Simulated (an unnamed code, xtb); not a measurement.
**Ranking isomers of C4H5ClO2**

9 gas-phase structures of C4H5ClO2, from a drawn sample of its isomers (lower ones may exist). Each was relaxed with GFN2-xTB; where two conformers were screened, the lower at r2SCAN-D4/def2-SVP//GFN2-xTB is listed:

A. `COC(=O)/C=C\Cl`, a singlet
B. `CO/C=C(\Cl)C=O`, a singlet
C. `O=CC(C=O)CCl`, a singlet
D. `O=C(O)/C=C/CCl`, a singlet
E. `C=C(Cl)C(=O)OC`, a singlet
F. `C/C(=C/Cl)C(=O)O`, a singlet
G. `C=C(Cl)COC=O`, a singlet
H. `O=CO[C@@H]1C[C@H]1Cl`, a singlet
I. `O=C1CO[C@@H]1CCl`, a singlet

Make a reasoned guess at their ranking by r2SCAN-D4/def2-SVP//GFN2-xTB single-point energy.

Calculated order at r2SCAN-D4/def2-SVP//GFN2-xTB: F (0.0), D (0.2), E (11.0), A (11.2), G (15.2), C (18.7), H (22.2), B (28.4), I (31.3) kcal/mol. Less than 1 kcal/mol parts F and D; E and A, so the order within those pairs means little. CCSD(T)/def2-SVP + ΔMP2/def2-TZVPP after further relaxation puts D lowest instead.

Energies above the lowest of each column, in kcal/mol; the last columns are at r2SCAN-D4/def2-SVP geometries and were run for some of them only (a dash: not run or not comparable):

```csv
structure,GFN2-xTB,HF/STO-3G,r2SCAN-D4/def2-SVP//GFN2-xTB,r2SCAN-D4/def2-SVP,CCSD(T)/def2-SVP + ΔMP2/def2-TZVPP
F,0.0,14.2,0.0,0.0,1.6
D,4.0,10.7,0.2,0.7,0.0
E,6.1,13.9,11.0,11.7,12.8
A,6.3,14.9,11.2,11.8,13.4
G,10.3,19.5,15.2,15.7,–
C,24.5,15.0,18.7,19.3,–
H,9.2,15.4,22.2,–,–
B,21.4,25.4,28.4,–,–
I,20.4,0.0,31.3,–,–
```

CCSD(T)/def2-SVP + ΔMP2/def2-TZVPP puts D lowest of those it was run on; GFN2-xTB picks F, HF/STO-3G picks I, r2SCAN-D4/def2-SVP picks F. CCSD(T)/def2-SVP + ΔMP2/def2-TZVPP orders those it was run on as D (0.0), F (1.6), E (12.8), A (13.4) kcal/mol. Less than 1 kcal/mol parts E and A, so the order within that pair means little. Flexible structures stand in one conformer each, not always the lowest. Frequencies (GFN2-xTB) were run for A, D, E, F alone. ΔMP2 is the change of the MP2 energy from the smaller to the larger basis.

Over these structures GFN2-xTB departs from r2SCAN-D4/def2-SVP//GFN2-xTB by 4.8 kcal/mol on average once a common shift is removed. The r2SCAN-D4/def2-SVP//GFN2-xTB energy: about 2.1 s on a shared host (unnamed code, xtb 6.7.1).

Hardware for the timed runs behind this: 2 threads of Intel Xeon at 2.7 GHz. The machines were shared with other jobs. The unnamed code was a development build.
